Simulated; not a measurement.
Be, configuration 1s1.75 2s2 2p0.25 (fractional occupations, a model configuration). Method: non-relativistic Kohn-Sham, HCTH/407, spin-polarised, spherical densities, point nucleus; open shells are filled with parallel spins first; computed with a radial shooting solver on a logarithmic mesh with Libxc functionals.

Unscreened Slater integrals over Kohn-Sham orbitals (hartree). They are taken over the spin-up orbitals.

\begin{tabular}{lr}
integral & value \\ \hline
F0(2p,2p) & 0.31962 \\
F2(2p,2p) & 0.14447 \\
F0(2p,2s) & 0.34418 \\
G1(2p,2s) & 0.21337 \\
F0(2p,1s) & 0.46201 \\
G1(2p,1s) & 0.032101 \\
F0(2s,2s) & 0.37397 \\
F0(2s,1s) & 0.52520 \\
G0(2s,1s) & 0.032942 \\
F0(1s,1s) & 2.3117 \\
\end{tabular}

Derived for the open shells (J is the average intra-shell exchange parameter used in DFT+U). 2p: J = F2/5 = 0.02889 hartree.

The calculation behind this took 0.09 s of wall time on one thread (processor not recorded).
